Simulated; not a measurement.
The numbers below are computed, except where a source is named.
Species: Re II. Configuration: [Xe] 4f14 5d5 6s1. Level of theory: Dirac Kohn-Sham, PBE, spin-unpolarised, spherical densities, point nucleus; open shells are shared between the two j in proportion to 2j + 1; speed of light set to 13703.6 atomic units (100 times the physical value, a model run) (a radial shooting solver on a logarithmic mesh with Libxc functionals).

Normalised radial functions P(r) = r R(r) (large component), r in bohr:

```
   r/bohr * 5p1/2 (the largest magnitude, 1.03, reaches the edge; | marks zero)
 0.001057                             *
 0.001444                             *
 0.001957                             *
 0.002652                             *
 0.003594                             *
  0.00487                             *
 0.006654                             |*
 0.009018                             |*
  0.01222                             | *
  0.01656                             |  *
  0.02263                             |    *
  0.03067                             |     *
  0.04156                             |      *
  0.05633                             |     *
  0.07634                             | *
   0.1043                        *    |
   0.1413                    *        |
   0.1916                      *      |
   0.2596                             |   *
   0.3547                             |             *
   0.4807                             |         *
   0.6514                      *      |
   0.8829      *                      |
    1.197  *                          |
    1.635           *                 |
    2.215                     *       |
    3.002                           * |
    4.069                             *
    5.559                             *
    7.534                             *
    10.21                             *
```

5p1/2: eigenvalue -51.525 eV, 3 radial nodes at r = 0.0828, 0.236, 0.582 bohr, <r> = 1.25 bohr, 90 % of the charge inside 1.83 bohr.

The run behind this needed 0.24 s on one thread (processor not recorded).
